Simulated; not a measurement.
The numbers below are computed, except where a source is named.
Task: Ionisation of the bohrium ion Bh+, [Rn] 5f14 6d4 7s2, to Bh2+, [Rn] 5f14 6d4 7s1, under several functionals. Scalar-relativistic Kohn-Sham, spin-unpolarised, spherical densities, finite nucleus; a radial shooting solver on a logarithmic mesh with Libxc functionals. The NIST Atomic Spectra Database gives 17.5 eV (semi-empirical). Rank these functionals by the error of their Delta-SCF ionisation energy: revPBE; LDA (Slater exchange, Perdew-Wang correlation); MS2 meta-GGA; exchange-only PBE; HCTH/407; r2SCAN; SOGGA; BLYP; PBE.

Result: From best to worst: exchange-only PBE 17.958 eV (+0.458); revPBE 18.730 eV (+1.230); BLYP 18.764 eV (+1.264); SOGGA 18.765 eV (+1.265); PBE 18.822 eV (+1.322); MS2 meta-GGA 18.833 eV (+1.333); HCTH/407 18.876 eV (+1.376); r2SCAN 18.891 eV (+1.391); LDA (Slater exchange, Perdew-Wang correlation) 19.135 eV (+1.635). Spin polarisation and multiplet splitting are left out, so open shells lie too high by an amount that depends on their filling. Spin-orbit splitting is averaged out at the scalar-relativistic level.

Beside tabulated values, note that spin-unpolarised runs miss the spin-polarisation part of the exchange energy of open shells, and scalar-relativistic runs lack spin-orbit coupling.

Timing: 18 timed runs behind this took 0.21 to 0.26 s of wall time each (median 0.25 s), on one thread of Arm Neoverse N1. The hosts were shared with other jobs.
